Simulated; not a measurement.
In, configuration [Kr] 4d9 5s2 5p1 6s1 (not the ground configuration).

Method: Dirac Kohn-Sham, PBEsol, spin-unpolarised, spherical densities, point nucleus; open shells fill j = l - 1/2 first; computed with a radial shooting solver on a logarithmic mesh with Libxc functionals.

Energy parts (hartree):
total: -5879.74952
kinetic: 6178.15501
electron-nucleus: -14254.72579
Hartree: 2353.53987
exchange-correlation: -156.71862

Orbitals (lengths in bohr, moments of r in powers of bohr; r(90%) holds 90 % of the orbital's charge):
[
 {"orbital": "1s1/2", "occ.": "2", "eigenvalue (hartree)": "-1019.157", "r(90%)": "0.0534", "<r>": "0.02972", "small-component weight": "3.23e-02"},
 {"orbital": "2s1/2", "occ.": "2", "eigenvalue (hartree)": "-152.9121", "r(90%)": "0.199", "<r>": "0.1282", "small-component weight": "6.81e-03"},
 {"orbital": "2p1/2", "occ.": "2", "eigenvalue (hartree)": "-142.6451", "r(90%)": "0.178", "<r>": "0.1085", "small-component weight": "6.84e-03"},
 {"orbital": "2p3/2", "occ.": "4", "eigenvalue (hartree)": "-134.9022", "r(90%)": "0.185", "<r>": "0.1138", "small-component weight": "6.54e-03"},
 {"orbital": "3s1/2", "occ.": "2", "eigenvalue (hartree)": "-29.33215", "r(90%)": "0.513", "<r>": "0.3485", "small-component weight": "1.95e-03"},
 {"orbital": "3p1/2", "occ.": "2", "eigenvalue (hartree)": "-25.18959", "r(90%)": "0.511", "<r>": "0.3395", "small-component weight": "1.90e-03"},
 {"orbital": "3p3/2", "occ.": "4", "eigenvalue (hartree)": "-23.79069", "r(90%)": "0.527", "<r>": "0.3507", "small-component weight": "1.82e-03"},
 {"orbital": "3d3/2", "occ.": "4", "eigenvalue (hartree)": "-16.45931", "r(90%)": "0.509", "<r>": "0.3223", "small-component weight": "1.70e-03"},
 {"orbital": "3d5/2", "occ.": "6", "eigenvalue (hartree)": "-16.17253", "r(90%)": "0.514", "<r>": "0.3259", "small-component weight": "1.68e-03"},
 {"orbital": "4s1/2", "occ.": "2", "eigenvalue (hartree)": "-4.76308", "r(90%)": "1.22", "<r>": "0.8446", "small-component weight": "5.22e-04"},
 {"orbital": "4p1/2", "occ.": "2", "eigenvalue (hartree)": "-3.40299", "r(90%)": "1.32", "<r>": "0.8953", "small-component weight": "4.63e-04"},
 {"orbital": "4p3/2", "occ.": "4", "eigenvalue (hartree)": "-3.15414", "r(90%)": "1.36", "<r>": "0.9249", "small-component weight": "4.38e-04"},
 {"orbital": "4d3/2", "occ.": "4", "eigenvalue (hartree)": "-1.03728", "r(90%)": "1.76", "<r>": "1.133", "small-component weight": "2.98e-04"},
 {"orbital": "4d5/2", "occ.": "5", "eigenvalue (hartree)": "-1.00365", "r(90%)": "1.79", "<r>": "1.148", "small-component weight": "2.91e-04"},
 {"orbital": "5s1/2", "occ.": "2", "eigenvalue (hartree)": "-0.48859", "r(90%)": "3.48", "<r>": "2.370", "small-component weight": "7.44e-05"},
 {"orbital": "5p1/2", "occ.": "1", "eigenvalue (hartree)": "-0.23857", "r(90%)": "4.48", "<r>": "2.960", "small-component weight": "4.72e-05"},
 {"orbital": "5p3/2", "occ.": "0", "eigenvalue (hartree)": "-0.21973", "r(90%)": "4.67", "<r>": "3.084", "small-component weight": "4.36e-05"},
 {"orbital": "6s1/2", "occ.": "1", "eigenvalue (hartree)": "-0.06243", "r(90%)": "10.4", "<r>": "7.237", "small-component weight": "7.99e-06"}
]

The highest occupied level is 6s1/2 at -1.699 eV. The configuration is held as typed, so some empty levels lie below it. Summed over all electrons, <r^2> = 105.4 bohr^2, which gives a Langevin (diamagnetic) susceptibility term of -83.5 x 10^-6 cm^3/mol. The density falls to 0.001 e/bohr^3 at r = 4.55 bohr.

Cost: the calculation behind this took 0.19 s on one thread (processor not recorded).
